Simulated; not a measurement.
Values are calculated unless marked as measured or tabulated.
Correlation energies from several functionals, in hartree. Species: Be2+ [He]; Cu [Ar] 3d10 4s1; Lu+ [Xe] 4f14 6s2; Fr4+ [Hg] 6p3. Code: a radial shooting solver on a logarithmic mesh with Libxc functionals. Model: non-relativistic Kohn-Sham, r2SCAN, spin-polarised, spherical densities, point nucleus; meta-GGA in the generalised Kohn-Sham scheme. Every spin shell is full or empty, so the densities are truly spherical. Functionals are evaluated on that one density, not self-consistently.

| functional | Be2+ | Cu | Lu+ | Fr4+ |
|---|---|---|---|---|
| PW92 | -0.15029 | -2.5449 | -7.1838 | -8.8834 |
| VWN5 | -0.15108 | -2.5572 | -7.2137 | -8.9194 |
| PZ | -0.14956 | -2.5400 | -7.1880 | -8.8905 |
| Wigner | -0.10426 | -1.5132 | -3.7778 | -4.4533 |
| Chachiyo | -0.14705 | -2.5048 | -7.1023 | -8.7897 |
| PBE | -0.045797 | -1.3434 | -4.1680 | -5.2260 |
| PBEsol | -0.058389 | -1.5406 | -4.6799 | -5.8450 |
| LYP | -0.049151 | -1.3695 | -3.7661 | -4.5709 |
| PW91 | -0.053267 | -1.4583 | -4.4804 | -5.6118 |
| OP (B88) | -0.065918 | -1.3190 | -3.6780 | -4.4843 |
| TPSS | -0.046776 | -1.3460 | -4.1687 | -5.2216 |
| revTPSS | -0.049295 | -1.3687 | -4.2077 | -5.2617 |
| SCAN | -0.041543 | -1.3647 | -4.2328 | -5.2486 |
| r2SCAN | -0.041543 | -1.3718 | -4.2500 | -5.2673 |
| Tao-Mo | -0.031754 | -1.2797 | -4.0693 | -5.1134 |

Time and hardware: 4 timed runs behind this needed 0.05 to 0.21 s of wall time each, on one thread (processor not recorded).
